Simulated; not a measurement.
Consider the formal exchange of groups at the Sn–C bond: `N[CH](F)[SnH3]` + `CC(F)Cl` → `C[C](F)(Cl)[SnH3]` + `NCF`.

Calculated with an electronic-structure code (gas phase, PBE0-D4/def2-TZVP geometries, no zero-point term in ΔE). CCSD(T)/CBS is the MP2 limit (def2-TZVPP, def2-QZVPP) plus CCSD(T) − MP2 in def2-TZVPP, frozen cores. Functionals use def2-TZVPP. Elements past krypton have def2 core potentials. For Sn outer-core shells are correlated without core-valence functions, which leaves a few kJ/mol of doubt a bond. One conformer a species, not always the lowest.

| level | ΔE (kJ/mol) | difference from CCSD(T)/CBS |
| --- | --- | --- |
| PBE-D4 | -1.6 | 3.6 |
| PBE0-D4 | -1.3 | 3.9 |
| ωB97X-V | -1.5 | 3.7 |
| ωB97M-V | -1.8 | 3.4 |
| B2PLYP | -1.2 | 4.0 |
| PBE | 1.2 | 6.4 |
| r2SCAN | -1.4 | 3.8 |
| PBE0 | 1.2 | 6.4 |
| MP2/def2-TZVPP | -6.2 | -1.0 |
| SCS-MP2/def2-TZVPP | -4.8 | 0.4 |
| CCSD/def2-TZVPP | -2.3 | 2.9 |
| CCSD(T)/def2-TZVPP | -3.7 | 1.5 |
| MP2/def2-QZVPP | -7.0 | -1.8 |
| SCS-MP2/def2-QZVPP | -5.4 | -0.2 |
| MP2/CBS(def2) | -7.6 | -2.4 |
| CCSD/CBS(def2) | -3.7 | 1.5 |
| CCSD(T)/CBS | -5.2 | 0 |

Largest T1 diagnostic among the species: 0.013.

The D4 term adds −4.5 kJ/mol with B3LYP and −2.5 kJ/mol with PBE0; it sums over pairs of atoms, weighted by their polarisabilities, and B3LYP, whose exchange is more repulsive, gets the larger term. In def2-TZVPP, CCSD(T) changes the Hartree–Fock value by −5.6 kJ/mol (the triples alone add −1.4 kJ/mol) and MP2 changes it by −8.1 kJ/mol.

B3LYP here is the variant with VWN-RPA as its local correlation; programs differ in this.

CCSD(T)/CBS has its own doubt, a few kJ/mol and more with outer-core shells, so smaller differences from it don't rank the levels.

Wall-clock times of runs on species here (7 to 11 atoms): PBE-D4/def2-TZVPP single point (4 runs), 1.1 to 4.1 s each on 2 to 4 threads; wB97X-V/def2-TZVPP single point (4 runs), 3.1 to 13 s each on 2 to 4 threads; MP2/def2-QZVPP single point (4 runs), 3.4 to 16 s each on 2 to 4 threads, plus one NVIDIA H100 GPU for one of the runs; PBE0-D4/def2-TZVP vibrational analysis (2 runs), 32 to 86 s each on 2 threads. They ran on AMD EPYC 7R13 or Arm Neoverse V2 (where recorded). Some hosts and some GPUs were shared, so the times are rough. The program was a development build.
